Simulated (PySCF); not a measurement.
Identify the compound

The spectra below were simulated for a compound C₄F₆.

¹³C{¹H} NMR (computed): δ 122.5 (C, 2C), 80.2 (C, 2C).

Relativity neglected, single conformer, rapidly exchanging positions averaged, gas phase. Structure optimised with GFN2-xTB; GIAO PBE0/pcSseg-1 shieldings; PySCF 2.14.0 with density-fitted response routines.

References, each an isolated molecule treated in the same way: ¹³C vs TMS.

Q: What is the structure?

A: 
1. Rings plus π bonds: 2 (no ring in the answer).
2. 2 carbon signals for 4 carbons: some carbons are equivalent by symmetry or fast rotation.
3. Carbon types of the structure: 4 × C.
4. δC 122.5: CF3 carbon; 3 electronegative neighbours deshield it.
5. δC 80.2: alkyne carbon; sp carbons lie upfield of alkene carbons because the cylindrical π system leaves one tensor component strongly shielded.

The compound is CF3C≡CCF3 (SMILES FC(F)(F)C#CC(F)(F)F).

The shifts were computed for this structure.

Splittings by ¹⁹F in the carbon and heteronuclear signals aren't shown, as no couplings were computed. Shifts are as computed. Against solution values, carbons near 30 ppm lie about +3 ppm off and those near 130 ppm about +5 ppm. Of 1211 compounds with measured shifts, 218 miss one by over three times the rms of a fit or turn the order of signals round; such compounds aren't used in these exercises.

Timing: the PBE0/pcSseg-1 NMR shielding run behind this (10 atoms in its input) took 19 s of wall time on one thread (processor not recorded).
